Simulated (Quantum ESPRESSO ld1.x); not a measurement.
Values are calculated unless marked as measured or tabulated.
Md, 101 electrons, occupied as [Rn] 5f11.5 6d1.5 7s2 (fractional occupations, a model configuration). Level of theory: Dirac Kohn-Sham, PBEsol, spin-unpolarised, spherical densities, point nucleus; open shells fill j = l - 1/2 first (ld1.x of Quantum ESPRESSO 7.5).

Normalised radial functions P(r) = r R(r) (large component), r in bohr:

| r | 6s1/2 | 6p3/2 | 5f7/2 |
|---|---|---|---|
| 0.002097 | 0.1342 | 0.0065 | 0.0000 |
| 0.002888 | 0.1477 | 0.0113 | 0.0000 |
| 0.003977 | 0.1537 | 0.0193 | 0.0000 |
| 0.005477 | 0.1457 | 0.0323 | 0.0000 |
| 0.007483 | 0.1167 | 0.0518 | 0.0001 |
| 0.01031 | 0.0580 | 0.0805 | 0.0002 |
| 0.01419 | -0.0313 | 0.1173 | 0.0008 |
| 0.01954 | -0.1363 | 0.1550 | 0.0024 |
| 0.02691 | -0.2152 | 0.1752 | 0.0071 |
| 0.03706 | -0.2012 | 0.1463 | 0.0200 |
| 0.05104 | -0.0437 | 0.0398 | 0.0518 |
| 0.07029 | 0.2008 | -0.1260 | 0.1211 |
| 0.0968 | 0.3110 | -0.2370 | 0.2469 |
| 0.1333 | 0.0660 | -0.1318 | 0.4198 |
| 0.1836 | -0.3529 | 0.1743 | 0.5544 |
| 0.2528 | -0.3329 | 0.3260 | 0.4843 |
| 0.3482 | 0.2832 | 0.0058 | 0.0888 |
| 0.4794 | 0.6057 | -0.4411 | -0.5148 |
| 0.6603 | -0.0509 | -0.3108 | -0.9744 |
| 0.9093 | -0.9260 | 0.3748 | -1.0331 |
| 1.242 | -1.0571 | 0.8787 | -0.7883 |
| 1.711 | -0.6055 | 0.8396 | -0.4633 |
| 2.356 | -0.1916 | 0.4791 | -0.2168 |
| 3.244 | -0.0318 | 0.1719 | -0.0808 |
| 4.468 | -0.0024 | 0.0363 | -0.0228 |
| 6.153 | -0.0001 | 0.0038 | -0.0043 |
| 8.473 | 0.0000 | 0.0002 | -0.0005 |
| 11.67 | 0.0000 | 0.0000 | 0.0000 |

6s1/2: eigenvalue -67.572 eV, 5 radial nodes at r = 0.0128, 0.0542, 0.140, 0.306, 0.649 bohr, <r> = 1.21 bohr, 90 % of the charge inside 1.73 bohr. 6p3/2: eigenvalue -26.113 eV, 4 radial nodes at r = 0.0554, 0.155, 0.349, 0.773 bohr, <r> = 1.62 bohr, 90 % of the charge inside 2.36 bohr. 5f7/2: eigenvalue -10.931 eV, 1 radial node at r = 0.366 bohr, <r> = 1.05 bohr, 90 % of the charge inside 1.68 bohr.

The calculation behind this needed 2.7 s on one thread (processor not recorded).
